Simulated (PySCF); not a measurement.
Compound: C₄H₁₂O₂Si₂.
Z-matrix (Å and degrees, PBE0-D3(BJ)/def2-SVP geometry), rows numbered from 1:
```
Si
O   1  1.6788
C   2  1.4013  1  121.92
C   3  1.5248  2  108.31  1  -173.87
Si  4  1.8876  3  110.76  2   -70.27
C   5  1.8877  4  101.35  3   -42.72
C   6  1.5261  5  109.82  4    43.06
O   3  1.4006  2  111.45  1    59.95
H   1  1.4933  2  111.86  3   -80.17
H   1  1.4878  2  105.99  3   160.79
H   1  1.4946  2  109.56  3    41.45
H   3  1.1062  2  109.62  1   -53.89
H   4  1.1023  3  108.26  2   171.54
H   4  1.1003  3  109.01  2    54.77
H   5  1.4960  4  111.10  3  -161.89
H   5  1.4941  4  112.55  3    76.40
H   6  1.1020  5  112.24  4   165.36
H   6  1.1036  5  108.30  4   -76.68
H   7  1.1003  6  110.93  5  -173.32
H   7  1.1053  6  109.83  5    68.62
```

The closed-shell ground state was solved at several levels (PySCF, density fitting, gas phase, non-relativistic).

```tsv
level	basis functions	total energy (Eh)	HOMO (eV)	LUMO (eV)	gap (eV)	dipole (D)
B97-2/pcSseg-1	210	-888.9641	-7.50	0.47	7.97	0.37
PBE0/pcSseg-1	210	-888.4537	-7.76	0.43	8.19	0.36
```

(1) What might PBE0/def2-SVPD (270 basis functions) give for the same quantities?

(2) How far do the dipole and the HOMO energy spread over the levels?

## Answers

(1) Total energy -888.1236 Eh, HOMO -7.80 eV, LUMO 0.16 eV, gap 7.96 eV, dipole 0.38 D.

(2) The dipole runs from 0.36 to 0.38 D (mean 0.37 D) and the HOMO from -7.80 to -7.50 eV.

One conformer stands for the species.

Wall-clock times with 20 atoms in the input: B97-2/pcSseg-1 NMR shielding, 68 s; PBE0/pcSseg-1 NMR shielding, 84 s; TDDFT PBE0/def2-SVPD, 16 min. They ran on one thread of Arm Neoverse N1. The times give a sense of scale, and aren't a controlled comparison. The hosts were shared, so the times are rough.
